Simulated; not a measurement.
All-electron atom: Fl I in [Rn] 5f14 6d10 7p2 7d2 (a chosen configuration; the ground configuration is not known). All-electron calculation, scalar-relativistic Kohn-Sham, r2SCAN, spin-unpolarised, spherical densities, finite nucleus; meta-GGA in the generalised Kohn-Sham scheme; Fermi nuclear charge, rms radius 6.1 fm (estimated from 0.836 A^(1/3) + 0.57 fm). Program: a radial shooting solver on a logarithmic mesh with Libxc functionals.

Local quantities along the radius. ELF = 1/(1 + alpha^2) is the electron localisation function; alpha = (tau - tau_W)/tau_unif compares the Pauli kinetic energy density with that of the uniform gas; r v_xc is r times the local exchange-correlation potential (hartree bohr, multiplicative part alone); s = |grad rho|/(2 (3 pi^2)^(1/3) rho^(4/3)) is the reduced gradient. tau is taken from the large components.

r (bohr)     ELF    alpha    r v_xc       s
0.0005208  1.000  0.01049   -0.1836   1.280
0.0007346  1.000  0.01353   -0.2148   1.094
0.001036   1.000  0.01825   -0.2550  0.9518
0.001462   0.999  0.02602   -0.3043  0.8497
0.002062   0.998  0.03998   -0.3626  0.7852
0.002908   0.995  0.06772   -0.4291  0.7568
0.004102   0.983   0.1300   -0.5036  0.7629
0.00574    0.926   0.2817   -0.5850  0.7935
0.008097   0.686   0.6763   -0.5916  0.8009
0.01142    0.368    1.312   -0.5515  0.6453
0.01611    0.401    1.221   -0.6896  0.3583
0.02273    0.681   0.6841   -0.9324  0.2963
0.03206    0.740   0.5928    -1.062  0.4155
0.04522    0.447    1.113    -1.011  0.4656
0.06328    0.417    1.181    -1.146  0.2175
0.08926    0.693   0.6657    -1.528  0.2780
0.1259     0.433    1.144    -1.364  0.4082
0.1776     0.507   0.9861    -1.651  0.1587
0.2505     0.675   0.6932    -1.825  0.3911
0.3534     0.288    1.573    -1.370  0.3817
0.4985     0.647   0.7383    -1.871  0.2536
0.6975     0.489    1.022    -1.638  0.4676
0.9839     0.503   0.9949    -1.550  0.4314
1.388      0.576   0.8576    -1.438  0.6146
1.958      0.300    1.526    -1.029  0.9598
2.762      0.142    2.458   -0.7981   1.091
3.895      0.104    2.931   -0.6967   1.053
5.495      0.066    3.747   -0.6789   1.006
7.689      0.056    4.120   -0.6497   1.426
10.85      0.018    7.440   -0.4910   3.066
15.3       0.001    28.36   -0.2392   9.000
21.58      0.000    263.3  -0.06029   38.08

On this mesh the ELF has minima near r = 0.014, 0.053, 0.15, 0.35, 0.83 bohr, which separate the shells, and maxima near 0.027 (0.75), 0.089 (0.69), 0.21 (0.68), 0.50 (0.65), 1.2 (0.59).

Time and hardware: the calculation behind this took 0.17 s of wall time on one thread (processor not recorded).
